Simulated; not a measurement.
Consider the cleavage of the B–In bond: `[BH2][InH][F]` + `CNCF` → `BN(C)CF` + `[F][InH2]`.

Program: an electronic-structure code. Geometries: PBE0-D4/def2-TZVP. ΔE: electronic, gas phase. CCSD(T)/CBS is the MP2 limit (def2-TZVPP, def2-QZVPP) plus CCSD(T) − MP2 in def2-TZVPP, frozen cores. def2 core potentials past Kr. For In outer-core shells are correlated without core-valence functions, which leaves a few kJ/mol of doubt a bond. Each species was taken in one conformer, which may not be the lowest.

```
        species  CCSD(T)/CBS(def2) energy (Eh)
`[BH2][InH][F]`                     -316.18078
         `CNCF`                     -234.19797
      `BN(C)CF`                     -259.62476
    `[F][InH2]`                     -290.81142
```

Question: Work out ΔE.

Answer: ΔE = (-259.62476) + (-290.81142) − (-316.18078) − (-234.19797) = -0.05743 Eh = -150.8 kJ/mol.

Largest T1 diagnostic among the species: 0.016.

In def2-TZVPP, CCSD(T) changes the Hartree–Fock value by −8.3 kJ/mol (the triples alone add −3.2 kJ/mol) and MP2 changes it by −9.8 kJ/mol. The D4 term adds −4.4 kJ/mol with B3LYP and −2.4 kJ/mol with PBE0; it sums over pairs of atoms, weighted by their polarisabilities, and B3LYP, whose exchange is more repulsive, gets the larger term.

B3LYP here is the variant with VWN-RPA as its local correlation; programs differ in this.

Wall times of runs on species here (4 to 12 atoms): PBE0-D4/def2-TZVPP single point (4 runs), 0.9 to 2.6 s each on 2 to 4 threads; PBE0-D4/def2-TZVP vibrational analysis (3 runs), 18 s to 1.8 min each on 2 threads. They ran on various AMD EPYC, Arm Neoverse and Intel Xeon processors (where recorded). Some hosts were shared, and the program was a development build.
